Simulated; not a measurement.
Program: an electronic-structure code. Geometries: PBE0-D4/def2-TZVP. ΔE: electronic, gas phase. CCSD(T)/CBS adds triple-zeta CCSD(T) − MP2 to the extrapolated MP2 energy (def2 sets, frozen cores). This one scheme is used for every species. One conformer a species, not always the lowest.

Consider the formal exchange of groups at a C–C bond: `C=C(CC)C(=O)O` + SiH₄ → `C=C([SiH3])CC` + `O=CO`.

| species | MP2/CBS(def2) energy (Eh) |
| --- | --- |
| `C=C(CC)C(=O)O` | -345.33248 |
| SiH₄ | -291.42938 |
| `C=C([SiH3])CC` | -447.18854 |
| `O=CO` | -189.57179 |

Work out ΔE.

ΔE = (-447.18854) + (-189.57179) − (-345.33248) − (-291.42938) = 0.00153 Eh = +1.0 kcal/mol. CCSD(T)/CBS gives +1.5 kcal/mol.

Largest T1 diagnostic among the species: 0.016.

From BLYP to BHLYP (50 % exact exchange), in def2-TZVPP and without D4, ΔE moves by +1.3 kcal/mol. At CCSD(T), def2-SVP lies +3.7 kcal/mol from the extrapolated value and def2-TZVPP +0.5 kcal/mol.

Wall-clock times of runs on species here: PBE0-D4/def2-TZVP vibrational analysis (4 runs), 9 s to 2.9 min each. They ran on 2 to 4 threads of various AMD EPYC and Intel Xeon processors (where recorded), plus one NVIDIA H100 GPU for one of the runs. Some shared hosts and GPUs; development build.
